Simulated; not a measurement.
Reaction (formal exchange of groups at a B–C bond): `CC(=N)BCl` + `C1[SiH2][SiH2]1` → `ClB[SiH]1C[SiH2]1` + `CC=N`

Gas-phase electronic energies from the program, PBE0-D4/def2-TZVP geometries. CBS: MP2 limit from def2 TZ/QZ plus the TZ coupled-cluster correction, frozen cores. Functionals use def2-TZVPP. One conformer a species, not always the lowest.

```
            species  ωB97M-V energy (Eh)
        `CC(=N)BCl`           -619.01655
  `C1[SiH2][SiH2]1`           -620.60849
`ClB[SiH]1C[SiH2]1`          -1105.68508
             `CC=N`           -133.93857
```

Problem. Work out ΔE.

Solution. ΔE = (-1105.68508) + (-133.93857) − (-619.01655) − (-620.60849) = 0.00139 Eh = +0.04 eV. CCSD(T)/CBS gives 0.00 eV.

Largest T1 diagnostic among the species: 0.015.

From PBE to PBE0 (25 % exact exchange), in def2-TZVPP and without D4, ΔE moves by +0.06 eV. In def2-TZVPP, CCSD(T) changes the Hartree–Fock value by −0.17 eV (the triples alone add −0.03 eV) and MP2 changes it by −0.16 eV.

Wall-clock times of runs on species here: CCSD(T)/def2-TZVPP single point (4 runs), 12 s to 3.2 min each. They ran on 2 to 4 threads of various AMD EPYC and Arm Neoverse processors (where recorded). Some shared hosts; development build.
